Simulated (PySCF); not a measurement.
C3H7Se, charge -1, singlet, at a GFN2-xTB geometry (a state made from the parent by changing its charge) (in this run its highest filled SCF level lies above zero, so its values depend strongly on the basis, on diffuse functions most of all). Base run: B3LYP/6-31G* (PySCF).

Input for PySCF:
```python
from pyscf import gto, scf, dft

mol = gto.M(
    atom='''
C    -0.60067683   -1.59992998    1.03991767
C     0.33862796   -0.43063257    0.81747139
C     1.73280627   -0.89550214    0.44438238
Se   -0.38047980    0.76682517   -0.58379443
H    -0.23341993   -2.23811967    1.84917560
H    -0.67734157   -2.19179644    0.12915845
H    -1.59536674   -1.24037462    1.29536292
H     0.38319247    0.18624640    1.72176246
H     2.15529599   -1.51701824    1.23954418
H     1.69574969   -1.47541176   -0.47648536
H     2.38365884   -0.03919325    0.27986375
''',
    basis='6-31g*',
    charge=-1,
    verbose=4,
)

mf = dft.RKS(mol)
mf.xc = 'b3lyp'
mf.kernel()
```

Variants of this job, named by their change:

```csv
change,ΔE vs base (µEh),grid points,electrons on the grid,outcome
base,0.0,131440,59.99996,converged
"grids.atom_grid = (30, 110)",-7170,27096,60.00118,converged
grids.prune = dft.gen_grid.sg1_prune,-,-,-,input refused
grids.becke_scheme = stratmann,-1.6,131440,59.99995,converged
grids.level = 1,-16.4,40176,59.99999,converged
"grids.atom_grid = (75, 302)",-0.8,159296,59.99996,converged
grids.radi_method = gauss_chebyshev,-0.2,128968,59.99996,converged
grids.level = 2,0.2,84304,59.99996,converged
grids.radi_method = delley,6.1,141432,59.99996,converged
grids.level = 5,-7.4,338456,60.00000,converged
small_rho_cutoff = 0,0.0,131440,59.99996,converged
```

- grids.prune = dft.gen_grid.sg1_prune: ended with `IndexError: index 34 is out of bounds for axis 0 with size 19`
